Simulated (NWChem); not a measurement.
```tsv
	SMILES	formula	geometry optimised at
A	O[SiH](O)P	SiPH5O2	B3LYP/6-31G* (spherical d)
B	[In]([CH3])([CH3])[F]	C2H6FIn	PBE-D3(BJ)/def2-SVP
C	[CH3][Mg][Cl]	CH3ClMg	PBE-D3(BJ)/def2-SVP
D	[F][Sc]([F])[Cl]	ScClF2	PBE0/def2-SVP
```

### Question
Rank by dipole moment, lowest first, as NWChem gives it at PBE/def2-SVP; def2 core potentials past Kr. Flexible species stand in one conformer each, which need not be the lowest.

### Answer
D (0.80 D), C (2.12 D), A (2.92 D), B (3.38 D)
